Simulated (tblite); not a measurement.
Computed values, GFN2-xTB/tblite, gas phase, harmonic and unscaled. The method is semi-empirical: single wavenumbers can be off by several per cent or more. Modes of hydrogen on silicon can be 10 to 20 % off. One conformer each. Thermal functions are those of the rigid rotor and harmonic oscillator, without mixing of conformers.

Question: Order these by their zero-point energy, highest first (kcal/mol).
A. `CCC[C@@H]1O[C@H]1OC(F)F`
B. `F[SiH2]CN(C[SiH3])C1CC1`
C. `O=[N+]([O-])C1=CC=CC=C1Cl`
D. `C=C(OC(C)C)OC(F)F`
E. `CCO[Si]1(N)OCCCO1`
F. `C[C@@H](C=O)O[Si@H](O)N(C)C`
G. `C([Si@H](C)C1C[SiH2]C=1)=C`

Answer: E (118.0), F (113.7), B (109.6), A (98.3), D (96.8), G (94.6), C (56.7).

```
                     SMILES  atoms  mass (u)  symmetry number  modes under 300 cm⁻¹  ZPE (kcal/mol)  S translation (cal/(mol K))  S rotation  S vibration     S    Cp
          CCO[Si]1(N)OCCCO1     23    163.07                1                    11           118.0                         39.2        28.9         27.4  95.6  34.7
C[C@@H](C=O)O[Si@H](O)N(C)C     23    163.07                1                    12           113.7                         39.2        29.1         30.8  99.1  38.6
    F[SiH2]CN(C[SiH3])C1CC1     23    163.06                1                    10           109.6                         39.2        29.5         26.8  95.5  35.0
    CCC[C@@H]1O[C@H]1OC(F)F     20    152.06                1                     8            98.3                         39.0        29.1         24.2  92.3  29.6
          C=C(OC(C)C)OC(F)F     20    152.06                1                     8            96.8                         39.0        28.9         25.4  93.3  32.0
   C=C[Si@H](C)C1=C[SiH2]C1     20    140.05                1                     8            94.6                         38.8        28.6         25.4  92.8  33.1
     O=[N+]([O-])c1ccccc1Cl     14    156.99                1                     5            56.7                         39.1        28.7         12.8  80.6  23.7
```

Entropies and Cp are for 200 K and 1 bar.

Run times: 5 of the runs behind this (GFN2-xTB harmonic vibrations; inputs of 20 to 23 atoms) needed 0.74 to 5.9 s of wall time each (median 2.1 s), on one thread of various Arm Neoverse and Intel Xeon processors. The hosts were shared with other jobs.
